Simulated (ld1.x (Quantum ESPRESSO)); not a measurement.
The numbers below are computed, except where a source is named.
**Hardness and transferability of assorted potentials**

Generated with ld1.x 7.5 (TM, RRKJ, ultrasoft, PAW), atompaw 4.2 or ONCVPSP 4.0.1. The cutoff is in Ry: for ld1.x and atompaw files where the sum of valence levels is converged to 10 mRy in a Bessel basis, for ONCV files where the hardest occupied wave has 1 mHa per electron of residual kinetic energy. The error is the largest all-electron minus pseudo excitation energy over each file’s own test configurations (ionisations up to +4, promotions, holes and added fractions of an electron), all of which were solved. The labels leave out finer settings (local radius, basis sizes, second energies), which also bear on the numbers. Spin-polarised tests are not counted. The rows are a selection from randomly drawn settings: files with unsolved tests, undetermined cutoffs or missed reference levels are left out.

| element | potential | cutoff (Ry) | largest error (meV) | bound ghosts |
| --- | --- | --- | --- | --- |
| O | RRKJ, PW91, non-relativistic, rc 0.80/1.50 (sp), local s, core correction no, reference 2s2 2p1 | 120 | +1822 | none |
| Sc | TM semilocal, PBEsol, scalar-relativistic, rc 3.35/3.65/2.70 (spd), local p, core correction yes, reference 3d1 4s2 4p0 | 30 | -98 | none |
| Ti | RRKJ, PBEsol, scalar-relativistic, rc 2.50/2.90/2.45 (spd), local s, core correction yes, reference 3d2 4s1 4p0 | 30 | -146 | none |
| Co | PAW, PBE, scalar-relativistic, rc 2.50/2.95/1.85 (spd), local smoothed, core correction yes, reference 3d7 4s1.5 4p0.5 | 35 | -101 | none |

(1) Fill in the row for Po: TM, PBE, scalar-relativistic, rc 1.50/2.00 (sp), local s, core correction yes, reference 6s2 6p4.

(2) Fill in the row for I: TM, LDA (PZ), scalar-relativistic, rc 1.65/1.60 (sp), local s, core correction yes, reference 5s1.75 5p5.25.

(3) Fill in the row for Cr: PAW, PBE, scalar-relativistic, rc 1.40/1.50/1.45 (spd), local smoothed, core correction yes, reference 3s2 3p6 3d5 4s1 4p0.

## Answers

(1) cutoff 60 Ry, largest error -166 meV, bound ghosts: none.

(2) cutoff 45 Ry, largest error -134 meV, bound ghosts: none.

(3) cutoff 50 Ry, largest error -18 meV, bound ghosts: none.

Run times: 7 timed runs behind this took 1.2 to 3.4 s of wall time each (median 1.9 s), on one thread (processor not recorded).
